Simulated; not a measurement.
All-electron atom: No71+ in [Ar] 3d10 4s2 4p1.

All-electron calculation, Dirac Kohn-Sham, BLYP, spin-unpolarised, spherical densities, finite nucleus; open shells fill j = l - 1/2 first; Fermi nuclear charge, rms radius 5.9 fm (estimated from 0.836 A^(1/3) + 0.57 fm). Program: a radial shooting solver on a logarithmic mesh with Libxc functionals.

Energy parts (eV):
| part | energy |
|---|---|
| total | -871431.50 |
| kinetic | 1172834.79 |
| electron-nucleus | -2160378.61 |
| Hartree | 126764.07 |
| exchange-correlation | -10651.75 |

Orbitals (lengths in bohr, moments of r in powers of bohr):
orbital  occ.  eigenvalue (eV)      <r>       <r^4>
1s1/2       2        -154354.1  0.01162   1.108e-07
2s1/2       2        -33867.92  0.04775  0.00001404
2p1/2       2        -33008.96  0.03795   7.688e-06
2p3/2       4        -26490.78  0.04958  0.00001768
3s1/2       2        -12112.76   0.1232   0.0004647
3p1/2       2        -11724.67   0.1147   0.0003810
3p3/2       4        -10116.58   0.1340   0.0006727
3d3/2       4        -9532.900   0.1145   0.0004030
3d5/2       6        -9222.517   0.1201   0.0004695
4s1/2       2        -5998.438   0.2439    0.006306
4p1/2       1        -5825.041   0.2379    0.005921
4p3/2       0        -5252.368   0.2651    0.008955

The highest occupied level is 4p1/2 at -5825.0 eV. The density falls to 0.001 e/bohr^3 at r = 0.63 bohr.

Run time: the calculation behind this took 0.08 s of wall time on one thread (processor not recorded).
